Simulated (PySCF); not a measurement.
A series of related molecules.

All values: PBE0/pcSseg-1 (PySCF) at GFN2-xTB geometries, gas phase, one conformer each.

Problem. Rank by dipole moment, lowest first.
A. `[F:1][C:2]([F:3])=[C:4]([F:5])[PH2:6]=[S:7]` with C2–C4–P6–S7 -82°
B. `[CH3:1][N:2]([CH3:3])[CH2:4][P@@H:5](=[S:6])[C:7]([F:8])=[C:9]([F:10])[F:11]` with C1–N2–C4–P5 135°, N2–C4–P5–S6 173°, C4–P5–C7–F8 -44°
C. `[CH3:1][P@@H:2](=[S:3])[C:4]([F:5])=[C:6]([F:7])[F:8]` with C1–P2–C4–F5 -41°
D. `[CH3:1][P@:2](=[S:3])([C:4]([F:5])=[C:6]([F:7])[F:8])[CH:9]1[CH2:10][CH2:11]1` with C1–P2–C4–F5 125°, C1–P2–C9–C10 -95°
E. `[F:1][C:2]([F:3])=[C:4]([F:5])[P@@H:6](=[S:7])[CH2:8][CH2:9][PH2:10]` with C2–C4–P6–S7 -64°, C4–P6–C8–C9 -177°, P6–C8–C9–P10 -49°, C8–C9–P10–H -80° and -174°

Solution. A (3.32 D), C (3.87 D), D (4.18 D), E (4.49 D), B (5.10 D).

Problem. Rank by LUMO energy, lowest first.
A. `C[P@](=S)(C(F)=C(F)F)C1CC1`
B. `C[P@@H](=S)C(F)=C(F)F`
C. `CN(C)C[P@@H](=S)C(F)=C(F)F`
D. `FC(F)=C(F)[PH2]=S`

Solution. D (-1.00 eV), B (-0.71 eV), A (-0.51 eV), C (-0.37 eV).

Problem. Rank by the lowest Hirshfeld charge on any atom, lowest value first.
A. `FC(F)=C(F)[P@@H](CN(C)C)=S`
B. `C[P@](=S)(C(F)=C(F)F)C1CC1`
C. `C[P@@H](=S)C(F)=C(F)F`
D. `CCC[P@H](=S)C(F)=C(F)F`

Solution. A (-0.326 e), C (-0.312 e), D (-0.293 e), B (-0.273 e).

All values together:

```csv
SMILES,change,formula,μ (D),HOMO (eV),LUMO (eV),lowest IAO charge (e),highest IAO charge (e),lowest Hirshfeld charge (e),highest Hirshfeld charge (e)
C[P@@H](=S)C(F)=C(F)F,parent,C3H4F3PS,3.87,-6.94,-0.71,-0.658 (C),+0.967 (P),-0.312 (S),+0.308 (P)
CCC[P@H](=S)C(F)=C(F)F,CH3 replaced by nPr,C5H8F3PS,3.91,-6.92,-0.65,-0.568 (S),+0.945 (P),-0.293 (S),+0.306 (P)
C[P@](=S)(C(F)=C(F)F)C1CC1,H replaced by cPr,C6H8F3PS,4.18,-6.92,-0.51,-0.653 (C),+1.087 (P),-0.273 (S),+0.341 (P)
FC(F)=C(F)[PH2]=S,CH3 replaced by H,C2H2F3PS,3.32,-7.20,-1.00,-0.536 (S),+0.821 (P),-0.296 (S),+0.285 (P)
FC(F)=C(F)[P@@H](=S)CCP,CH3 replaced by C2H4PH2,C4H7F3P2S,4.49,-6.82,-0.67,-0.558 (S),+0.937 (P),-0.290 (S),+0.289 (P)
CN(C)C[P@@H](=S)C(F)=C(F)F,CH3 replaced by CH2NMe2,C5H9F3NPS,5.10,-6.58,-0.37,-0.580 (S),+0.950 (P),-0.326 (S),+0.287 (P)
```

Conformers: `[CH3:1][P@@H:2](=[S:3])[C:4]([F:5])=[C:6]([F:7])[F:8]` with C1–P2–C4–F5 -41°; `[CH3:1][CH2:2][CH2:3][P@H:4](=[S:5])[C:6]([F:7])=[C:8]([F:9])[F:10]` with C1–C2–C3–P4 -61°, C2–C3–P4–S5 -48°, C3–P4–C6–F7 43°; `[CH3:1][P@:2](=[S:3])([C:4]([F:5])=[C:6]([F:7])[F:8])[CH:9]1[CH2:10][CH2:11]1` with C1–P2–C4–F5 125°, C1–P2–C9–C10 -95°; `[F:1][C:2]([F:3])=[C:4]([F:5])[PH2:6]=[S:7]` with C2–C4–P6–S7 -82°; `[F:1][C:2]([F:3])=[C:4]([F:5])[P@@H:6](=[S:7])[CH2:8][CH2:9][PH2:10]` with C2–C4–P6–S7 -64°, C4–P6–C8–C9 -177°, P6–C8–C9–P10 -49°, C8–C9–P10–H -80° and -174°; `[CH3:1][N:2]([CH3:3])[CH2:4][P@@H:5](=[S:6])[C:7]([F:8])=[C:9]([F:10])[F:11]` with C1–N2–C4–P5 135°, N2–C4–P5–S6 173°, C4–P5–C7–F8 -44°.

Problem. Give the shifts from the parent, `C[P@@H](=S)C(F)=C(F)F`.

Solution. 
```json
{"SMILES": "CCC[P@H](=S)C(F)=C(F)F", "change in μ (D)": "+0.04", "change in HOMO (eV)": "+0.02", "change in LUMO (eV)": "+0.06"}
{"SMILES": "C[P@](=S)(C(F)=C(F)F)C1CC1", "change in μ (D)": "+0.31", "change in HOMO (eV)": "+0.02", "change in LUMO (eV)": "+0.20"}
{"SMILES": "FC(F)=C(F)[PH2]=S", "change in μ (D)": "-0.55", "change in HOMO (eV)": "-0.26", "change in LUMO (eV)": "-0.29"}
{"SMILES": "FC(F)=C(F)[P@@H](=S)CCP", "change in μ (D)": "+0.62", "change in HOMO (eV)": "+0.12", "change in LUMO (eV)": "+0.04"}
{"SMILES": "CN(C)C[P@@H](=S)C(F)=C(F)F", "change in μ (D)": "+1.23", "change in HOMO (eV)": "+0.36", "change in LUMO (eV)": "+0.34"}
```

Run times: 6 timed runs behind this (PBE0/pcSseg-1 NMR shielding; inputs of 9 to 20 atoms) needed 44 s to 2.6 min of wall time each (median 67 s), on one thread of Intel Xeon Platinum 8488C (where recorded). Some hosts were shared, so the times are rough.
